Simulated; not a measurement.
A set of 12 reactions (redistribution), with CCSD(T)/CBS values in kJ/mol:

```csv
reaction,ΔE
`[SiH3]C1[SiH2]S1` + `COB(Cl)Cl` → `[SiH3]OB(Cl)Cl` + `CC1[SiH2]S1`,-132.2
`[SeH][SiH]1BC1` + `N[SiH2]C(=O)O` → `N[SiH2]C(=O)[SeH]` + `O[SiH]1BC1`,15.5
`BC(F)[SiH2][SiH3]` + `BCOCO` → `B[SiH2]C(B)F` + `OCOC[SiH3]`,44.2
`O[Si](O)(F)[SeH]` + `[F][In]([F])[F]` → `[F][In]([F])[SeH]` + `O[Si](O)(F)F`,-177.4
`O[SiH2]I` + `F[Si](F)(F)[SeH]` → `O[SiH](F)I` + `F[SiH](F)[SeH]`,-0.5
`[NH2][Mo](=[S])(=[S])[Cl]` + `F[SiH2][SnH3]` → `[F][Mo](=[S])(=[S])[Cl]` + `N[SiH2][SnH3]`,59.0
`B[SiH](F)Br` + `C=CS[SiH2]C` → `C=C[SiH](F)Br` + `BS[SiH2]C`,-172.0
`[CH3][AlH][NH][SiH2]C` + `[CH3][AlH][O]C[SiH3]` → `[CH3][AlH][O][SiH2]C` + `[CH3][AlH][NH]C[SiH3]`,-77.7
`CCNBN` + `[GeH3][SbH2]` → `N[BH][SbH2]` + `CC[NH][GeH3]`,137.3
`BC(F)[SiH2][SiH3]` + `CO[SiH](O)F` → `BO[SiH](O)F` + `CC(F)[SiH2][SiH3]`,-185.3
`[AlH2][SiH2][SiH3]` + `CO[SiH2]B(O)F` → `OB(F)[SiH2][SiH3]` + `CO[SiH2][AlH2]`,19.5
`CO[Si]([SiH3])(Cl)Cl` + `[F][Al]([SH])[SH]` → `CO[Si](S)(Cl)Cl` + `[F][Al]([SiH3])[SH]`,46.0
```

Gas-phase electronic energies from the program, PBE0-D4/def2-TZVP geometries. CBS: MP2 limit from def2 TZ/QZ plus the TZ coupled-cluster correction, frozen cores. DFT in def2-TZVPP. B3LYP here is the variant with VWN-RPA as its local correlation; programs differ in this. Elements past krypton have def2 core potentials. For Br, Ge, I, In, Mo, Sb, Se, Sn outer-core shells are correlated without core-valence functions, which leaves a few kJ/mol of doubt a bond. Scalar relativity is left out up to krypton. One conformer a species, not always the lowest. Close contacts that the SMILES don't draw, and that count in the energies: F···B 1.87 Å in `B[SiH2]C(B)F`; Br···B 2.66 Å in `B[SiH](F)Br`.

(1) Give the mean, mean absolute and largest difference (level minus CCSD(T)/CBS, kJ/mol) for: PBE-D4, r2SCAN-D4, B2PLYP, PBE, r2SCAN, PBE0, B3LYP, HF/def2-TZVPP, SCS-MP2/def2-TZVPP, CCSD/def2-TZVPP, CCSD(T)/def2-TZVPP, SCS-MP2/def2-QZVPP, HF/CBS(def2), CCSD/CBS(def2). (Best estimate.)

The largest T1 diagnostic in the set is 0.024, for `[F][Mo](=[S])(=[S])[Cl]` (customary mark 0.02).

CCSD(T)/CBS is a level of theory with its own doubt, and the functionals carry their triple-zeta basis error, so these figures describe this set and don't rank the functionals.

## Answers

(1) Computed: 
```json
{"level": "PBE-D4", "mean": "6.0", "mean absolute": "10.1", "largest": "23.4"}
{"level": "r2SCAN-D4", "mean": "2.3", "mean absolute": "4.7", "largest": "-13.2"}
{"level": "B2PLYP", "mean": "0.1", "mean absolute": "2.1", "largest": "7.6"}
{"level": "PBE", "mean": "5.9", "mean absolute": "10.0", "largest": "22.8"}
{"level": "r2SCAN", "mean": "2.2", "mean absolute": "4.6", "largest": "-13.6"}
{"level": "PBE0", "mean": "4.8", "mean absolute": "7.1", "largest": "12.8"}
{"level": "B3LYP", "mean": "1.8", "mean absolute": "4.8", "largest": "14.8"}
{"level": "HF/def2-TZVPP", "mean": "-0.6", "mean absolute": "11.4", "largest": "32.1"}
{"level": "SCS-MP2/def2-TZVPP", "mean": "-1.7", "mean absolute": "2.4", "largest": "-4.9"}
{"level": "CCSD/def2-TZVPP", "mean": "-0.4", "mean absolute": "2.3", "largest": "-6.9"}
{"level": "CCSD(T)/def2-TZVPP", "mean": "-0.3", "mean absolute": "1.2", "largest": "-3.2"}
{"level": "SCS-MP2/def2-QZVPP", "mean": "-1.7", "mean absolute": "2.6", "largest": "-5.7"}
{"level": "HF/CBS(def2)", "mean": "-1.0", "mean absolute": "11.4", "largest": "32.2"}
{"level": "CCSD/CBS(def2)", "mean": "-0.2", "mean absolute": "2.3", "largest": "6.1"}
```

Wall times of runs on species here (4 to 15 atoms): PBE-D4/def2-TZVPP single point (47 runs), 0.95 to 15 s each on 2 to 4 threads, plus one NVIDIA H100 GPU for one of the runs; PBE0-D4/def2-TZVPP single point (47 runs), 1.1 to 19 s each on 2 to 4 threads, plus one NVIDIA H100 GPU for one of the runs; CCSD(T)/def2-QZVPP single point, 15 s on one NVIDIA H100 GPU, with 2 threads; MP2/def2-QZVPP single point (46 runs), 5.5 to 54 s each on 2 to 4 threads, plus one NVIDIA H100 GPU for 4 of the runs; PBE0-D4/def2-TZVP vibrational analysis (33 runs), 24 s to 3.8 min each on 2 to 4 threads, plus one NVIDIA H100 GPU for 2 of the runs; CCSD(T)/def2-TZVPP single point (47 runs), 3.9 s to 17 min each on 2 to 4 threads, plus one NVIDIA H100 GPU for 5 of the runs. They ran on various AMD EPYC, Arm Neoverse and Intel Xeon processors (where recorded). Some hosts and some GPUs were shared, so the times are rough. The program was a development build.
